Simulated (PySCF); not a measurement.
[Hf(NC)3]+: from a saddle point downhill

PySCF 2.14.0, RKS PBE0, Hf def2-SVP with ECP60, N def2-SVP, C def2-SVP; non-relativistic Hamiltonian with scalar-relativistic core potentials where named; density fitting; no spin-orbit coupling. Relaxed within the symmetry of its start, the geometry (D3h) is

```xyz
7

Hf    0.0000    0.0000    0.0000
N     2.0041    0.0000    0.0000
C     3.2078    0.0000    0.0000
N    -1.0021    1.7356    0.0000
C    -1.6039    2.7780    0.0000
N    -1.0021   -1.7356    0.0000
C    -1.6039   -2.7780    0.0000
```

and its lowest harmonic modes are -75, 68, 68, 146, 163, 163 cm⁻¹ (negative: unstable). It was moved along the lowest mode and relaxed again, within the group C3v that the move left.

(1) Where does it end, and how much lower?

(2) How do the contacts change?

(3) Is the end a minimum?

State: singlet.

Results:

(1) In C3v, 0.231 eV lower, after 14 steps:
```xyz
7

Hf    0.0000    0.0000    0.6762
N     1.8366    0.0000   -0.0771
C     2.9293    0.0000   -0.5809
N    -0.9183    1.5906   -0.0771
C    -1.4647    2.5369   -0.5809
N    -0.9183   -1.5906   -0.0771
C    -1.4647   -2.5369   -0.5809
```

(2) 
```tsv
contact	saddle (Å)	end (Å)
Hf1–N2 (NC)	2.004	1.985
Hf1–N4 (NC)	2.004	1.985
Hf1–N6 (NC)	2.004	1.985
```


(3) Yes; lowest modes 65, 72, 72, 160, 160, 160 cm⁻¹.

Run times: 4 timed runs behind this (inputs of 7 atoms) took 19 to 67 s of wall time each, on 2 threads of Arm Neoverse V1. The hosts were shared with other jobs.
